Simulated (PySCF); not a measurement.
# ³³S shieldings along a series

GIAO PBE0/pcSseg-1 on GFN2-xTB geometries (PySCF 2.14, gas phase, non-relativistic):

```csv
SMILES,IAO charge (e) of S,σ(S) (ppm)
C#CC[C@H]1CCS[SiH2]1,-0.212,666.2
C#C[Si@@H](C#N)[C@H]1CCS[SiH2]1,-0.204,668.7
C#C[SiH2][C@@H]1COCS[SiH2]1,-0.222,646.9
C#C[SiH2][C@@H]1C[SiH2]S[SiH2]1,-0.451,832.0
C#C[SiH2]N[C@@H]1CCS[SiH2]1,-0.221,674.7
C#C[SiH2][C@@H]1CCCS[SiH2]1,-0.197,652.4
C#C[SiH2][C@@H]1CCS[SiH2][SiH2]1,-0.191,664.4
C#C[SiH2][C@@H]1[SiH2]SCC1=O,-0.191,725.7
C#C[SiH2][C@H]1[SiH2]CS[SiH2]1,-0.184,672.6
C#C[SiH2][C@H]1C=CS[SiH2]1,-0.126,599.5
```

Problem. Fit σ(S) as a line in the IAO charge of S. How well does it hold?

Solution. σ = 537.3 − 650.1 x, with x in e; correlation -0.90, rms deviation 25.0 ppm, largest 64.2 ppm at `C#C[SiH2][C@@H]1[SiH2]SCC1=O`. A charge says how many electrons sit at the atom, not how easily they circulate, so such a line holds only within like compounds.

Problem. A further member, `C#C[SiH2][C@H]1CCS[SiH2]1`, has x = -0.210. What does the line predict, and what does the calculation give?

Solution. The line gives 673.8 ppm; the calculation 670.2 ppm, a difference of -3.6 ppm, within the usual scatter of the fit.

Cost: 11 timed runs behind this (PBE0/pcSseg-1 NMR shielding; inputs of 16 to 21 atoms) took 67 s to 1.9 min of wall time each (median 82 s), on one thread of Arm Neoverse N1. The hosts were shared, so the times are rough.
